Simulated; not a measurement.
Calculated with an electronic-structure code (gas phase, PBE0-D4/def2-TZVP geometries, no zero-point term in ΔE). CCSD(T)/CBS is the MP2 limit (def2-TZVPP, def2-QZVPP) plus CCSD(T) − MP2 in def2-TZVPP, frozen cores. Functionals use def2-TZVPP. B3LYP here is the variant with VWN-RPA as its local correlation; programs differ in this. Elements past krypton have def2 core potentials. For Sb outer-core shells are correlated without core-valence functions, which leaves a few kJ/mol of doubt a bond. One conformer a species, not always the lowest.

Reaction (redistribution): `OP[SiH3]` + `ClC[SiH2][SbH2]` → `O[PH][SbH2]` + `[SiH3][SiH2]CCl`

`OP[SiH3]`:

Cartesian coordinates in Å:
```
O 1.543 -0.906 -0.595
P -0.099 -1.132 -0.433
Si -0.620 0.799 0.621
H 1.989 -1.750 -0.485
H -0.532 -0.636 -1.698
H -2.100 0.938 0.541
H 0.031 1.983 0.003
H -0.212 0.704 2.047
```

`ClC[SiH2][SbH2]`:

Cartesian coordinates in Å:
```
Cl 1.719 -0.144 -1.568
C 1.307 0.392 0.081
Si -0.534 0.800 0.214
Sb -2.081 -1.220 -0.138
H 1.592 -0.405 0.768
H 1.915 1.271 0.299
H -0.776 1.340 1.583
H -0.858 1.857 -0.778
H -1.125 -1.766 -1.442
H -1.158 -2.125 0.981
```

`O[PH][SbH2]`:

Cartesian coordinates in Å:
```
O 1.339 0.541 -0.864
P -0.189 1.136 -0.719
Sb -1.488 -0.676 0.501
H 1.659 0.075 -0.085
H -0.081 1.887 0.495
H -1.131 -1.807 -0.728
H -0.109 -1.155 1.400
```

`[SiH3][SiH2]CCl`:

```xyz
11

Si   -1.398    0.208   -1.245
Si   -0.206   -0.498    0.647
C     1.530    0.245    0.621
Cl    2.455   -0.280    2.054
H    -2.766   -0.375   -1.242
H    -1.510    1.692   -1.261
H    -0.698   -0.223   -2.486
H    -0.900   -0.054    1.884
H    -0.094   -1.980    0.658
H     2.087   -0.071   -0.262
H     1.499    1.335    0.633
```

| level | ΔE (kJ/mol) | difference from CCSD(T)/CBS |
| --- | --- | --- |
| PBE-D4 | 6.6 | -8.0 |
| r2SCAN-D4 | 9.1 | -5.5 |
| PBE0-D4 | 10.5 | -4.1 |
| ωB97X-V | 14.0 | -0.6 |
| ωB97M-V | 14.9 | 0.3 |
| B2PLYP | 10.5 | -4.1 |
| PBE | 5.1 | -9.5 |
| r2SCAN | 8.7 | -5.9 |
| PBE0 | 9.1 | -5.5 |
| B3LYP | 6.5 | -8.1 |
| MP2/def2-TZVPP | 17.2 | 2.6 |
| CCSD/def2-TZVPP | 14.0 | -0.6 |
| HF/def2-QZVPP | 13.8 | -0.8 |
| SCS-MP2/def2-QZVPP | 16.1 | 1.5 |
| HF/CBS(def2) | 13.8 | -0.8 |
| MP2/CBS(def2) | 18.5 | 3.9 |
| CCSD(T)/CBS | 14.6 | 0 |

Largest T1 diagnostic among the species: 0.014.

From PBE to PBE0 (25 % exact exchange), in def2-TZVPP and without D4, ΔE moves by +3.9 kJ/mol.

CCSD(T)/CBS has its own doubt, a few kJ/mol and more with outer-core shells, so smaller differences from it don't rank the levels.

Wall-clock times of runs on species here (7 to 11 atoms): PBE-D4/def2-TZVPP single point (4 runs), 1.9 to 14 s each on 2 to 4 threads; r2SCAN-D4/def2-TZVPP single point (4 runs), 2.8 to 20 s each on 2 to 4 threads; wB97M-V/def2-TZVPP single point (4 runs), 7 to 33 s each on 2 to 4 threads; B97M-V/def2-TZVPP single point (2 runs), 5.5 to 28 s each on 2 threads; PBE0-D4/def2-TZVP relaxation (4 runs), 18 s to 2 min each on 2 to 4 threads; PBE0-D4/def2-TZVP vibrational analysis (2 runs), 71 s to 5.1 min each on 2 threads. They ran on various Arm Neoverse and Intel Xeon processors. The hosts were shared with other jobs. The program was a development build.
